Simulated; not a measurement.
The curium ion Cm+, configuration [Rn] 5f7 7s2.

All-electron calculation, Dirac Kohn-Sham, BLYP, spin-unpolarised, spherical densities, finite nucleus; open shells fill j = l - 1/2 first; Fermi nuclear charge, rms radius 5.8153 fm. Program: a radial shooting solver on a logarithmic mesh with Libxc functionals.

Energy parts (eV):
| part | energy |
|---|---|
| total | -852823.44 |
| kinetic | 1068420.87 |
| electron-nucleus | -2222279.32 |
| Hartree | 315165.43 |
| exchange-correlation | -14130.42 |

Orbitals (lengths in bohr, moments of r in powers of bohr):
orbital,occ.,eigenvalue (eV),<r^4>,small-component weight
1s1/2,2,-128378.7,1.560e-07,1.41e-01
2s1/2,2,-24381.54,0.00002069,3.35e-02
2p1/2,2,-23576.94,0.00001164,3.37e-02
2p3/2,4,-18836.80,0.00002368,2.79e-02
3s1/2,2,-6246.236,0.0007343,1.16e-02
3p1/2,2,-5872.306,0.0006162,1.15e-02
3p3/2,4,-4767.993,0.001032,9.85e-03
3d3/2,4,-4172.790,0.0006459,9.74e-03
3d5/2,6,-3954.252,0.0007467,9.33e-03
4s1/2,2,-1638.105,0.01458,4.27e-03
4p1/2,2,-1465.965,0.01465,4.17e-03
4p3/2,4,-1171.867,0.02328,3.52e-03
4d3/2,4,-897.4265,0.02380,3.30e-03
4d5/2,6,-844.1348,0.02697,3.15e-03
4f5/2,6,-482.7364,0.02669,2.81e-03
4f7/2,8,-468.3488,0.02833,2.75e-03
5s1/2,2,-378.4474,0.2489,1.43e-03
5p1/2,2,-309.1574,0.2923,1.33e-03
5p3/2,4,-235.8665,0.4696,1.10e-03
5d3/2,4,-133.9403,0.7559,8.93e-04
5d5/2,6,-123.0033,0.8699,8.41e-04
5f5/2,6,-14.6020,7.070,4.19e-04
5f7/2,1,-13.2115,8.303,3.98e-04
6s1/2,2,-62.9304,5.927,3.51e-04
6p1/2,2,-42.3898,9.521,2.82e-04
6p3/2,4,-30.4679,17.92,2.07e-04
7s1/2,2,-10.4067,274.2,5.10e-05

The highest occupied level is 7s1/2 at -10.407 eV. For comparison, the ionisation energy in NIST's Atomic Spectra Database is 12.4 eV (semi-empirical). In exact Kohn-Sham theory the highest level is minus the ionisation energy, but local and semilocal functionals leave it too shallow, through self-interaction and a potential that decays too fast; potentials with the right tail come closer.

Beside tabulated values, note that spin-unpolarised runs miss the spin-polarisation part of the exchange energy of open shells.

Time and hardware: the run behind this needed 0.19 s on one thread (processor not recorded).
